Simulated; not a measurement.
The radon ion Rn2+, configuration [Hg] 6p4.

Calculated with a radial shooting solver on a logarithmic mesh with Libxc functionals: Dirac Kohn-Sham, exchange-only PBE, spin-unpolarised, spherical densities, finite nucleus; open shells fill j = l - 1/2 first; Fermi nuclear charge, rms radius 5.6915 fm.

Energy parts (eV):
total: -642343.40
kinetic: 761067.68
electron-nucleus: -1635080.54
Hartree: 243054.28
exchange: -11384.82

Orbitals (lengths in bohr, moments of r in powers of bohr; <r^-3> diverges for s and p1/2):
orbital	occ.	eigenvalue (eV)	<r^-3>	<r>	small-component weight
1s1/2	2	-98374.95	-	0.01505	1.09e-01
2s1/2	2	-17912.70	-	0.06253	2.53e-02
2p1/2	2	-17244.87	-	0.05103	2.55e-02
2p3/2	4	-14494.31	27710	0.06045	2.21e-02
3s1/2	2	-4405.740	-	0.1626	8.60e-03
3p1/2	2	-4100.517	-	0.1532	8.56e-03
3p3/2	4	-3478.439	6674	0.1703	7.57e-03
3d3/2	4	-2979.344	1179	0.1475	7.46e-03
3d5/2	6	-2849.076	940.6	0.1526	7.20e-03
4s1/2	2	-1063.473	-	0.3566	3.03e-03
4p1/2	2	-928.5351	-	0.3563	2.93e-03
4p3/2	4	-772.1558	1689	0.3915	2.55e-03
4d3/2	4	-552.9026	274.6	0.3924	2.34e-03
4d5/2	6	-523.7650	213.8	0.4034	2.25e-03
4f5/2	6	-237.5465	49.66	0.4044	1.90e-03
4f7/2	8	-230.5052	46.83	0.4102	1.86e-03
5s1/2	2	-218.5034	-	0.7697	8.83e-04
5p1/2	2	-169.5430	-	0.8114	7.94e-04
5p3/2	4	-136.8277	350.1	0.8955	6.70e-04
5d3/2	4	-66.5192	42.68	1.056	4.83e-04
5d5/2	6	-62.0861	32.60	1.090	4.55e-04
6s1/2	2	-38.7828	-	1.818	1.79e-04
6p1/2	2	-26.7240	-	2.098	1.32e-04
6p3/2	2	-22.4568	44.36	2.356	1.05e-04

The highest occupied level is 6p3/2 at -22.457 eV. The density falls to 0.001 e/bohr^3 at r = 4.03 bohr. Summed over all electrons, <r^2> = 55.93 bohr^2, which gives a Langevin (diamagnetic) susceptibility term of -44.3 x 10^-6 cm^3/mol. For comparison, the ionisation energy in NIST's Atomic Spectra Database is 29 eV (semi-empirical). In exact Kohn-Sham theory the highest level is minus the ionisation energy, but local and semilocal functionals leave it too shallow, through self-interaction and a potential that decays too fast; potentials with the right tail come closer. The electron density at the nucleus is 3.76e+06 e/bohr^3.

Beside tabulated values, note that spin-unpolarised runs miss the spin-polarisation part of the exchange energy of open shells.

Run time: the calculation behind this took 0.16 s of wall time on one thread (processor not recorded).
